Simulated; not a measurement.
Charge is removed step by step from the 6s down level of Bk, starting from [Xe] 4f14 5d10 5f9 6s(up 1, down 1) 6p6 7s2. Calculated with a radial shooting solver on a logarithmic mesh with Libxc functionals: scalar-relativistic Kohn-Sham, PBEsol, spin-polarised, spherical densities, finite nucleus; open shells are filled with parallel spins first (spin-orbit coupling, left out, can overturn this in heavy ions); Fermi nuclear charge, rms radius 5.82 fm (estimated from 0.836 A^(1/3) + 0.57 fm).

\begin{tabular}{lrrr}
removed (e) & E - E(0) (eV) & eigenvalue (eV) & E minus straight line (eV) \\ \hline
0 & 0.000 & -52.816 & 0.000 \\
0.125 & 6.670 & -54.065 & -0.584 \\
0.25 & 13.499 & -55.354 & -1.009 \\
0.375 & 20.492 & -56.677 & -1.271 \\
0.5 & 27.651 & -58.031 & -1.365 \\
0.625 & 34.982 & -59.413 & -1.288 \\
0.75 & 42.487 & -60.820 & -1.037 \\
0.875 & 50.170 & -62.251 & -0.609 \\
1 & 58.032 & -63.703 & 0.000 \\
\end{tabular}

Removing the whole electron costs 58.032 eV by Delta-SCF, against 52.816 eV from minus the eigenvalue at the starting occupation. Slater's transition state (half an electron removed) gives 58.031 eV. Integrating minus the eigenvalue over the occupation (Janak's theorem) gives 58.106 eV. In this scalar-relativistic scheme the density is built from large components alone, so the theorem holds only approximately. The mean slope of the eigenvalue, de/dn, is 10.9 eV per electron.

Cost: 9 timed runs behind this took 0.37 to 0.4 s of wall time each (median 0.38 s), on one thread (processor not recorded).
